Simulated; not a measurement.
Reactions of C$_{2}$H$_{6}$GeOSi (`O[SiH2]C#[C][GeH3]`).

Gas-phase electronic energies from the program, PBE0-D4/def2-TZVP geometries. CCSD(T)/CBS is the MP2 limit (def2-TZVPP, def2-QZVPP) plus CCSD(T) − MP2 in def2-TZVPP, frozen cores. This one scheme is used for every species. Functionals use def2-TZVPP. For Ge outer-core shells are correlated without core-valence functions, which leaves a few kJ/mol of doubt a bond. Scalar relativity is left out up to krypton. One conformer a species, not always the lowest.

```tsv
reaction	PBE0-D4 (kJ/mol)	r2SCAN-D4 (kJ/mol)	ωB97M-V (kJ/mol)	CCSD(T)/CBS(def2) (kJ/mol)
`O[SiH2]C#[C][GeH3]` + `OC(O)=S` → `OC(=S)[O][GeH3]` + `C#C[SiH2]O`	-9	-14	-16	-14
`O[SiH2]C#[C][GeH3]` + `NC=O` → `O=CN[SiH2]O` + `C#[C][GeH3]`	-26	-28	-34	-34
`O[SiH2]C#[C][GeH3]` + H–F → `FC#[C][GeH3]` + `O[SiH3]`	166	168	168	188
`O[SiH2]C#[C][GeH3]` + `OC(F)(F)F` → `FC(F)(F)[O][GeH3]` + `C#C[SiH2]O`	-10	-16	-19	-14
`O[SiH2]C#[C][GeH3]` + `OBF` → `O[SiH2]OBF` + `C#[C][GeH3]`	-56	-61	-66	-64
`O[SiH2]C#[C][GeH3]` + `C[SiH2]C` → `C[SiH2]C[SiH2]O` + `C#[C][GeH3]`	34	37	32	34
`O[SiH2]C#[C][GeH3]` + SiH₄ → `O[SiH2]C#C[SiH3]` + GeH₄	-20	-22	-19	-17
`O[SiH2]C#[C][GeH3]` + H₂O → `OC#[C][GeH3]` + `O[SiH3]`	122	126	129	145
`O[SiH2]C#[C][GeH3]` + `F[SiH2][AlH2]` → `F[SiH2][AlH][GeH3]` + `C#C[SiH2]O`	-23	-21	-15	-16
`O[SiH2]C#[C][GeH3]` + H₂ → `[SiH3]C#[C][GeH3]` + H₂O	65	76	73	70
```

Largest T1 diagnostic: 0.016, for `OC(O)=S`.

Wall times of runs on species here (2 to 15 atoms): PBE0-D4/def2-TZVPP single point (25 runs), 0.05 to 3.7 s each on 2 to 4 threads, plus one NVIDIA H100 GPU for one of the runs; PBE0-D4/def2-TZVP vibrational analysis (21 runs), 0.15 s to 3.1 min each on 2 to 4 threads. They ran on various AMD EPYC, Arm Neoverse and Intel Xeon processors (where recorded). Some hosts and some GPUs were shared, so the times are rough. The program was a development build.
